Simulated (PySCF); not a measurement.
A species of formula C5H10O2Si2 has this rotational fingerprint, computed with PBE0/pcSseg-1 in PySCF (dipole) on a GFN2-xTB geometry, gas phase:

```
Rotational constants : A = 2089, B = 789.8, C = 659.9 MHz
Dipole components    : |μa| = 2.88 D, |μb| = 3.84 D, |μc| = 0.59 D
Inertial defect      : -115.93 u·Å²
κ                    : -0.82
```

Question: Which structure is it? (One computed conformer of each.)
A. `[O:1]=[C:2]([OH:3])[C:4]1=[C:5]([CH2:6][SiH3:7])[CH2:8][SiH2:9]1` with O1–C2–O3–H 0°, O1–C2–C4–C5 6°, C4–C5–C6–Si7 -86°
B. `[CH2:1]=[C:2]1[SiH2:3][O:4][SiH2:5][CH:6]=[CH:7][C@H:8]1[OH:9]` with C7–C8–O9–H 171°, C1–C2–Si3–O4 161°, C2–Si3–O4–Si5 -27°, Si3–O4–Si5–C6 3°, O4–Si5–C6–C7 37°
C. `[CH2:1]=[CH:2][O:3]/[C:4]([SiH3:5])=[C:6](/[SiH3:7])[CH:8]=[O:9]` with C1–C2–O3–C4 160°, C2–O3–C4–Si5 155°, C4–C6–C8–O9 169°
D. `[O:1]=[C:2]1[SiH2:3][O:4][SiH2:5][C@@H:6]1[CH:7]1[CH2:8][CH2:9]1` with Si5–C6–C7–C8 74°, O1–C2–Si3–O4 -149°, C2–Si3–O4–Si5 -4°, Si3–O4–Si5–C6 -13°, O4–Si5–C6–C7 155°
E. `[CH2:1]=[C:2]([CH3:3])[Si@@H:4]1[CH2:5][SiH2:6][C:7](=[O:8])[O:9]1` with C1–C2–Si4–C5 103°
F. `[CH2:1]=[CH:2][Si@H:3]([CH:4]=[O:5])[C:6](=[CH2:7])[O:8][SiH3:9]` with C1–C2–Si3–C4 -127°, C2–Si3–C4–O5 123°, C2–Si3–C6–C7 -112°, Si3–C6–O8–Si9 179°

Answer: E. It is C=C(C)[Si@@H]1C[SiH2]C(=O)O1, an asymmetric top, point group C1. The candidates at the same level (rigid rotor, commonest isotopes):

```csv
SMILES,A (MHz),B (MHz),C (MHz),μa (D),μb (D),μc (D),Δ (u·Å²),point group,rotor
O=C(O)C1=C(C[SiH3])C[SiH2]1,1400,956.0,629.3,0.09,1.54,0.12,-86.56,C1,asymmetric top
C=C1[SiH2]O[SiH2]C=C[C@H]1O,1638,1088,742.7,0.91,0.55,0.15,-92.64,C1,asymmetric top
C=C(C)[Si@@H]1C[SiH2]C(=O)O1,2089,789.8,659.9,2.88,3.84,0.59,-115.93,C1,asymmetric top
O=C1[SiH2]O[SiH2][C@@H]1C1CC1,2042,890.3,663.4,0.45,1.51,0.91,-53.29,C1,asymmetric top
C=CO/C([SiH3])=C(/[SiH3])C=O,1259,957.1,560.9,2.28,1.77,0.13,-28.58,C1,asymmetric top
C=C[Si@H](C=O)C(=C)O[SiH3],1381,702.1,586.4,1.69,2.75,0.41,-223.81,C1,asymmetric top
```

`O=C(O)C1=C(C[SiH3])C[SiH2]1` has A 33 % too low; `O=C1[SiH2]O[SiH2][C@@H]1C1CC1` has B 13 % too high; `C=CO/C([SiH3])=C(/[SiH3])C=O` has A 40 % too low; `C=C[Si@H](C=O)C(=C)O[SiH3]` has A 34 % too low; `C=C1[SiH2]O[SiH2]C=C[C@H]1O` has B 38 % too high. No structure here is proved a minimum.

Cost: 6 timed runs behind this (PBE0/pcSseg-1 NMR shielding; inputs of 19 atoms) took 31 s to 2.1 min of wall time each (median 49 s), on one thread of various Arm Neoverse and Intel Xeon processors. The hosts were shared with other jobs, which can slow a run.
